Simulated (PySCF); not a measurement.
Geometry:
```tsv
atom	x (Å)	y (Å)	z (Å)
C1	-2.964	-0.140	-0.163
O2	-1.624	-0.064	-0.622
C3	-0.696	-0.035	0.320
O4	-0.899	-0.067	1.501
C5	0.696	0.050	-0.319
O6	0.899	0.105	-1.499
O7	1.627	0.053	0.622
C8	2.966	0.124	0.162
H9	-3.202	0.719	0.483
H10	-3.596	-0.134	-1.057
H11	-3.125	-1.063	0.414
H12	3.599	0.095	1.055
H13	3.195	-0.724	-0.500
H14	3.135	1.056	-0.398
```

All values are calculated (PySCF 2.14): shieldings: GIAO KT3/pcSseg-1, geometry from PBE0-D3(BJ)/def2-SVP. No solvent model, one computed conformer, rapidly exchanging positions averaged, no relativistic terms.

Referencing at the same level of theory: 13C, 1H vs TMS; H2O for 17O.

```tsv
atoms	nucleus	count	δ (ppm)
C3/C5	13C	2	?
C1/C8	13C	2	52.2
H9/H10/H11/H12/H13/H14	1H	6	3.71
O2/O7	17O	2	?
O4/O6	17O	2	404.1
```

Fill in the missing shifts.

Results:


- C3/C5: 149.2 ppm, ester carbonyl carbon; it is a carbonyl in resonance with an O or N lone pair, the region of acids, esters and amides
- O2/O7: 194.6 ppm, ester alkoxy oxygen

Shifts are as computed, not scaled to solution data. Of 1313 compounds with measured shifts, 239 miss one by over three times the rms of a fit or turn the order of signals round; such compounds aren't used in these exercises. Unscaled 17O shifts of doubly bonded oxygen tend to come out too high, by tens of ppm or more. Experimental scales use liquid or dissolved standards, which lie at an offset from isolated H2O (liquid H2O: subtract about 36 ppm).

Cost: the KT3/pcSseg-1 NMR shielding run behind this (14 atoms in its input) took 28 s (wall time) on one thread of Intel Xeon Platinum 8488C, with a peak memory of 0.68 GiB. The host was shared with other jobs, which can slow a run.
